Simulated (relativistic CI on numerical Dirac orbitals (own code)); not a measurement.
# One change at a time: Mc109+

Base calculation: Dirac-Coulomb-Breit CI, KLI orbitals optimised for each configuration, model QED, unscaled Slater integrals.

Configurations in the expansion (outside the closed core 1s2): 2s²2p², 2s2p³, 2p⁴, 2s²2p3s, 2s²2p3p, 2s²2p3d, 2p³3s, 2s2p²3s, 2p³3p, 2s²2p4s, 2p³3d, 2s2p²3p, 2s²2p4p, 2s²3s², 2s²2p4d, 2s²2p4f, 2s2p²3d, 2s²3s3p, 2s²3s3d, 2s²2p5s, 2s²3p², 2s²2p5p, 2s²2p5d, 2s²2p5f, 2s²2p5g, 2s²3p3d, 2s²3d², 2s2p3s², 2s2p²4s, 2s2p3s3p, 2s2p²4p, 2s2p²4d, 2s2p²4f, 2s2p3s3d, 2s2p3p², 2s2p3p3d. Levels of other configurations are missing.

The lowest level and the first level of each name with at least 55 % of one term (blank where a level has no safe partner in the second run):

| Level | Base (eV) | Shift (eV) |
| --- | --- | --- |
| 2s²2p² ³P0 | 0.0 | 0.0 |
| 2s²2p² ³P1 | 13085.2 | +14.8 |
| 2s²2p² ¹D2 | 13091.9 | +14.8 |
| 2s²2p² ³P2 | 26338.5 | +31.2 |
| 2s²2p² ¹S0 | 26465.5 | +31.4 |
| 2s2p³ ³D°3 | 26723.3 | +102.2 |
| 2s2p³ ³P°0 | 26899.0 | +102.4 |
| 2s2p³ ¹D°2 | 26929.5 | +102.4 |
| 2p⁴ ³P2 | 27491.3 | +173.7 |
| 2p⁴ ¹S0 | 27619.9 | +173.7 |
| 2s²2p3s ³P°0 | 33127.6 | +11.1 |
| 2s²2p3s ³P°1 | 33128.2 | +10.8 |
| 2s²2p3p ³D1 | 33256.8 | +33.0 |
| 2s²2p3p ³P0 | 33393.9 | +34.1 |
| 2s2p²3s ³P0 | 33731.9 | +81.4 |
| 2s²2p3d ³F°2 | 37283.0 | +42.6 |
| 2p⁴ ³P1 | 40692.1 | +190.5 |
| 2p⁴ ¹D2 | 40698.9 | +190.5 |
| 2s²2p4s ³P°1 | 44141.9 | +29.2 |
| 2s²2p4s ³P°0 | 44142.5 | +29.2 |
| 2s²2p4p ³D1 | 44193.1 | +38.1 |
| 2s²2p4p ³P0 | 44242.5 | +37.9 |

At this charge energies of transitions that change n are usually good to better than 1 %, and those within a shell (Δn = 0) to a few per cent.

Question: One thing was changed in a second run, which moved the levels as shown. Which?
A. QED terms removed
B. Breit term removed
C. configuration mixing switched off

Answer: A. QED terms removed. QED shifts follow the density of s (and p1/2) electrons at the nucleus, so configurations move by their count of such electrons; where none moves, the smaller shifts of p3/2 electrons and of j = l + 1/2 against j = l − 1/2 set the pattern.

LS names give the leading component of a level, which can be under half, so a name can repeat, a term be missing and a line seem to break the LS rules.

Of two timed runs behind this, the shorter needed 1.4 s of wall time and the longer 4.3 s, on one thread (processor not recorded).
